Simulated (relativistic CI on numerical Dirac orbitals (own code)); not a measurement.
**Electric-dipole lines of Ds LXXIV**

Computed by Dirac-Coulomb-Breit CI, orbitals from a KLI potential per configuration, QED by a radiative potential, unscaled Slater integrals (own radial code, finite nucleus).

Configuration list (outside the closed core [Ar] 3d10): 4s²4p⁶4d, 4s²4p⁶4f, 4s²4p⁵4d², 4s²4p⁵4d4f, 4s4p⁶4d², 4s4p⁶4d4f, 4s²4p⁶5s, 4s²4p⁶5p, 4s²4p⁵4d5s, 4s²4p⁶5d, 4s²4p⁶5f, 4s²4p⁶5g, 4s²4p⁵4d5p, 4p⁶4d²4f, 4s4p⁶4f5s, 4s²4p⁵4d5d, 4s²4p⁶6s, 4p⁶4d³, 4p⁵4d⁴, 4p⁵4d³4f, 4p⁶4d4f², 4p⁶4f³, 4p⁵4d²4f², 4p⁵4d4f³, 4p⁶4f²5s, 4s4p⁶4f², 4s4p⁵4f³, 4s4p⁶4f5p, 4s4p⁵4f²5p, 4p⁶4f²5p. Double excitations out of closed p, d and f shells are left out; levels of such configurations are missing from the list, as are those of other unlisted configurations, and high levels can miss mixing partners. These lack a partner that the ground configuration has and come out too high: 4s²4p⁵4d5s, 4s²4p⁵4d5p, 4s²4p⁵4d5d, 4s²4p⁶5d, 4s²4p⁶5f.

```tsv
λ vac (Å)	Lower	Upper	A (s⁻¹)	log gf	S velocity/length
4.8561	4s²4p⁶4d ²D3/2 [1]	4s²4p⁵4d5d ²F°5/2 [325]	8.33e+13	0.25	0.97
4.8566	4s²4p⁶4d ²D5/2 [2]	4s²4p⁵4d5d ²F°7/2 [360]	6.12e+13	0.24	0.97
5.1467	4s²4p⁶4d ²D3/2 [1]	4s²4p⁶5f ²F°5/2 [273]	8.82e+13	0.32	0.95
5.4311	4s²4p⁶4d ²D5/2 [2]	4s²4p⁶5f ²F°7/2 [283]	9.97e+13	0.55	0.95
6.1147	4s²4p⁶4f ²F°5/2 [23]	4s²4p⁶5g ²G7/2 [323]	1.01e+14	0.66	0.94
6.1458	4s²4p⁶4f ²F°7/2 [24]	4s²4p⁶5g ²G9/2 [334]	1.66e+14	0.97	0.93
6.6418	4s²4p⁶4d ²D5/2 [2]	4s²4p⁶5p ²P°3/2 [221]	4.99e+13	0.12	0.95
6.6717	4s²4p⁶4d ²D5/2 [2]	4s²4p⁵4d5s ²D°5/2 [216]	3.77e+13	0.18	0.94
6.6920	4s²4p⁶4d ²D3/2 [1]	4s²4p⁵4d5s ²D°3/2 [188]	4.71e+13	0.10	0.94
6.6956	4s²4p⁶4d ²D3/2 [1]	4s²4p⁵4d5s ²F°5/2 [187]	3.72e+13	0.18	0.94
6.7186	4s²4p⁶4d ²D5/2 [2]	4s²4p⁵4d5s ²F°7/2 [212]	3.65e+13	0.30	0.94
10.615	4s²4p⁶4d ²D3/2 [1]	4s²4p⁵4d² ²D°3/2 [110]	6.15e+13	0.62	0.88
10.660	4s²4p⁶4d ²D5/2 [2]	4s²4p⁵4d² ²P°3/2 [118]	3.96e+13	0.43	0.92
10.686	4s²4p⁶4d ²D5/2 [2]	4s²4p⁵4d² ²F°7/2 [117]	3.94e+13	0.73	0.89
10.694	4s²4p⁶4f ²F°7/2 [24]	4s²4p⁵4d4f ²G9/2 [156]	3.25e+13	0.75	0.88
10.719	4s²4p⁶4f ²F°7/2 [24]	4s²4p⁵4d4f ²F7/2 [155]	3.54e+13	0.69	0.89
10.719	4s²4p⁶4d ²D5/2 [2]	4s²4p⁵4d² ²D°5/2 [116]	4.03e+13	0.62	0.88
11.579	4s²4p⁵4d² ²H°11/2 [13]	4s4p⁶4d² ²G9/2 [130]	2.49e+13	0.70	1.01
11.587	4s²4p⁵4d² ²G°7/2 [6]	4s4p⁶4d² ⁴F5/2 [120]	2.84e+13	0.54	0.99
11.628	4s²4p⁵4d² ⁴G°9/2 [9]	4s4p⁶4d² ⁴F7/2 [127]	2.47e+13	0.60	1.00
11.634	4s²4p⁵4d² ⁴G°11/2 [25]	4s4p⁶4d² ⁴F9/2 [143]	2.45e+13	0.70	1.01
23.647	4s²4p⁶4d ²D3/2 [1]	4s²4p⁶4f ²F°5/2 [23]	7.89e+12	0.60	0.87
24.292	4s²4p⁵4d² ⁴F°5/2 [5]	4s²4p⁵4d4f ⁴G7/2 [45]	2.72e+12	0.28	0.93
24.463	4s²4p⁵4d² ²G°7/2 [6]	4s²4p⁵4d4f ²H9/2 [44]	3.42e+12	0.49	0.98
24.776	4s²4p⁵4d² ²H°11/2 [13]	4s²4p⁵4d4f ²I13/2 [73]	2.76e+12	0.55	0.95
25.032	4s²4p⁶4d ²D5/2 [2]	4s²4p⁵4d² ²D°5/2 [33]	6.86e+12	0.59	0.76
25.216	4s²4p⁶4d ²D5/2 [2]	4s²4p⁵4d² ²P°3/2 [32]	5.09e+12	0.29	0.84
25.464	4s²4p⁶4d ²D3/2 [1]	4s²4p⁵4d² ²D°3/2 [21]	5.03e+12	0.29	0.76
26.031	4s²4p⁶4d ²D5/2 [2]	4s²4p⁵4d² ²F°7/2 [31]	3.12e+12	0.40	0.80
26.537	4s²4p⁶4f ²F°5/2 [23]	4s²4p⁵4d4f ²G7/2 [87]	6.33e+12	0.73	0.84
```

Terms are leading LS components. Brackets give the number of a level in order of energy, since labels repeat. The list gives strong lines, with weight on those to low levels, among the lowest 400 of 8273 levels, so that lines to higher ones, which can be the strongest, are missing. Levels whose partners in the same complex of configurations lie outside the list can be far off, and so can their lines. Rates are taken at the computed energies, electric ones in the length gauge. A velocity-to-length ratio far from 1 marks an uncertain rate.

At this charge energies of transitions that change n are usually good to better than 1 %, and those within a shell (Δn = 0) to a few per cent.

LS names give the leading component of a level, which can be under half, so a name can repeat, a term be missing and a line seem to break the LS rules.

The run behind this took 11 s of wall time on one thread of AMD EPYC 9R45 (Zen 5). The host was shared with other jobs, which can slow a run.
